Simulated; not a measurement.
Isolated molecules relaxed with PBE0-D4/def2-TZVP; ΔE leaves out vibrations. CBS: MP2 limit from def2 TZ/QZ plus the TZ coupled-cluster correction, frozen cores. Functionals use def2-TZVPP. One conformer a species, not always the lowest.

Reaction (substitution at a C–S bond): `C=CSBO` + `CCN` → `C=CNCC` + `OBS`

```
         level  ΔE (kcal/mol)
       ωB97X-V           -4.6
MP2/def2-TZVPP           -3.2
```

(1) What does CCSD(T)/CBS give? (Best estimate.)

Largest T1 diagnostic among the species: 0.014.

Results:

(1) The program gave: -2.8 kcal/mol. The listed levels differ from it by -1.8, -0.4 kcal/mol.

In def2-TZVPP, CCSD(T) changes the Hartree–Fock value by +2.0 kcal/mol (the triples alone add +0.4 kcal/mol) and MP2 changes it by +2.2 kcal/mol.

CCSD(T)/CBS has its own doubt, a few kJ/mol and more with outer-core shells, so smaller differences from it don't rank the levels.

Wall times of runs on species here: PBE0-D4/def2-TZVP vibrational analysis (2 runs), 20 to 47 s each. They ran on 2 threads (processor not recorded). Development build of the program.
